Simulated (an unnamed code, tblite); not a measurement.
Adding an electron: the cluster MgC₄⁺ (the lowest doublet isomer of a short search). Charge 1, multiplicity 2. Geometry: PBE0-D4/def2-SVP. The unnamed code, gas phase; energy differences of separate SCF runs; the reduced species is a triplet (the singlet lies 0.50 eV higher at PBE0-D4/def2-TZVP).

```xyz
5

Mg   -0.424    2.972   -0.694
C     0.370   -2.581    0.603
C    -0.158    1.101   -0.257
C     0.012   -0.088    0.021
C     0.200   -1.404    0.328
```

The xTB rows come from tblite. The structure comes from a short search, and lower isomers may exist.

```
              level  −HOMO (eV)  −LUMO (eV)  vertical EA (eV)  HOMO–LUMO gap (eV)                                                                         remarks
           GFN1-xTB           –           –             13.04                   –                                                                               –
           GFN2-xTB           –           –             11.71                   –                                                                               –
   PBE-D4/def2-TZVP       10.21        9.70              7.53                0.51                                              lower spin may lie lower (triplet)
r2SCAN-D4/def2-TZVP       10.20        8.82              7.47                1.38  lower spin may lie lower (triplet), spin-contaminated (⟨S²⟩ 0.87) (+1 doublet)
  PBE0-D4/def2-TZVP       11.11        8.93              7.54                2.19                                      spin-contaminated (⟨S²⟩ 0.84) (+1 doublet)
```

  HOMO and LUMO are the levels of the spin that leaves or enters (xTB has no such levels and no spin-polarisation term). Other spin states of the ions may lie lower, which would lower the ionisation energy or raise the affinity. Raw xTB energy differences between charge states are shifted by several eV; the methods need an empirical correction for them.

Wall time of the runs with 5 atoms in the input: PBE-D4/def2-TZVP single point in the unnamed code (2 runs), 8.5 to 11 s each on 4 threads; r2SCAN-D4/def2-TZVP single point in the unnamed code (2 runs), 4.4 to 38 s each on 4 threads; PBE0-D4/def2-TZVP single point in the unnamed code (2 runs), 2.5 to 43 s each on 4 threads. They ran on Arm Neoverse V1. The hosts were shared with other jobs. The unnamed code was a development build.
